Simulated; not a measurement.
Basis sets compared for cis-Mn(NH3)2(malonaldehydate)2 (C6H12MnN2O4). Charge 0, multiplicity 6. Geometry PBE-D4/def2-SVP. The program on 2 threads of AMD EPYC 7R13 on a shared host and a share (18 GiB) of an NVIDIA H100 80GB HBM3; times are rough, and most runs start from earlier orbitals.

Cartesian coordinates in Å:
```
C -0.928 -2.001 1.672
C -1.776 -2.602 0.714
C -2.189 -1.985 -0.488
C 2.538 1.455 0.644
C 3.207 0.359 0.058
C 2.582 -0.626 -0.741
Mn -0.235 0.361 -0.124
N -1.436 1.885 1.097
N -0.581 1.287 -2.190
O -0.397 -0.849 1.622
O -1.874 -0.830 -0.912
O 1.301 1.736 0.570
O 1.355 -0.701 -1.059
H -0.686 2.536 1.373
H -1.715 1.373 1.945
H -2.247 2.435 0.788
H -0.780 2.274 -2.396
H -1.376 0.719 -2.517
H 0.235 1.013 -2.755
H -0.701 -2.619 2.581
H -2.144 -3.617 0.921
H -2.874 -2.591 -1.139
H 3.178 2.156 1.244
H 4.289 0.266 0.233
H 3.254 -1.432 -1.140
```

Single mean-field runs in def2-TZVP are fitted with def2-universal-jkfit. Another isomer (sextet) lies 0.03 eV lower at PBE0-D4/def2-TZVP; other spin states weren't run for this one.

Binding counts from free atoms (C triplet, Mn sextet, N quartet, O triplet, H doublet) in the same basis, without a counterpoise term.

| level | functions | energy (Eh) | HOMO (eV) | LUMO (eV) | binding per atom (eV) | wall time |
| --- | --- | --- | --- | --- | --- | --- |
| PBE-D4/def2-SVP | 259 | -1795.8310 | -3.22 | -1.80 | 4.56 | 7 s |
| PBE0-D4/def2-SVP | 259 | -1795.8795 | -5.33 | -0.76 | 4.41 | 8.5 s |

Problem. Estimate the rows for PBE-D4/def2-TZVP (with forces), PBE0-D4/def2-TZVP.

Solution. 
| level | functions | energy (Eh) | HOMO (eV) | LUMO (eV) | binding per atom (eV) | wall time |
| --- | --- | --- | --- | --- | --- | --- |
| PBE-D4/def2-TZVP (with forces) | 489 | -1796.7167 | -3.50 | -2.15 | 4.48 | 9.5 s |
| PBE0-D4/def2-TZVP | 489 | -1796.7525 | -5.52 | -1.06 | 4.34 | 11 s |
